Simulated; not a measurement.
A series at Ge: from `[CH3][Ge]([CH3])([CH3])[C]#N`, ligands are replaced one by one, each step taking up H₂ and setting free CH₄; n counts the steps. PBE0-D4/def2-TZVP geometries.

CBS adds triple-zeta CCSD(T) − MP2 to the MP2 limit, frozen cores; atoms without spin–orbit coupling. Outer-core shells of Ge are correlated without core-valence functions. Scalar relativity is left out up to krypton. Spin–orbit coupling is left out.

```
n                        molecule  atomization energy, CCSD(T)/CBS (kJ/mol)
0  `[CH3][Ge]([CH3])([CH3])[C]#N`                                         ?
1        `[CH3][GeH]([CH3])[C]#N`                                    4638.3
2              `[CH3][GeH2][C]#N`                                    3368.7
3                   `N#[C][GeH3]`                                    2099.2
```

**Question.** By hand: fit a straight line y = ȳ + b (n − n̄) to the 3 given rows and predict n = 0.

**Answer.** n̄ = 2.000, ȳ = 3368.73; Σ(n − n̄)(y − ȳ) = -2539.10, Σ(n − n̄)² = 2.000, so b = -1269.55 kJ/mol a step. Prediction: 3368.73 + (-1269.55) × (-2.000) = 5907.8 kJ/mol.

**Question.** By hand: compare with the computed value, 5908.4 kJ/mol, and give the steps along the whole series.

**Answer.** The line misses by 0.6 kJ/mol (computed minus predicted). Steps: -1270.1, -1269.6, -1269.5 kJ/mol.

The steps differ by at most 0.6 kJ/mol, 0.0 % of a mean step, so the ligands' effects nearly add and a line is close. The miss is 0.0 % of the series' range. The energies themselves are unsure by some kJ/mol a bond, though much of that is common to the series.

Wall-clock times of runs on species here (6 to 15 atoms): PBE0-D4/def2-TZVP relaxation (4 runs), 7.5 to 23 s each on 2 to 4 threads, plus one NVIDIA H100 GPU for one of the runs; PBE0-D4/def2-TZVP vibrational analysis (4 runs), 28 s to 6 min each on 2 to 4 threads, plus one NVIDIA H100 GPU for one of the runs. The processor was Arm Neoverse V1 (where recorded). Some hosts and some GPUs were shared, and the program was a development build.
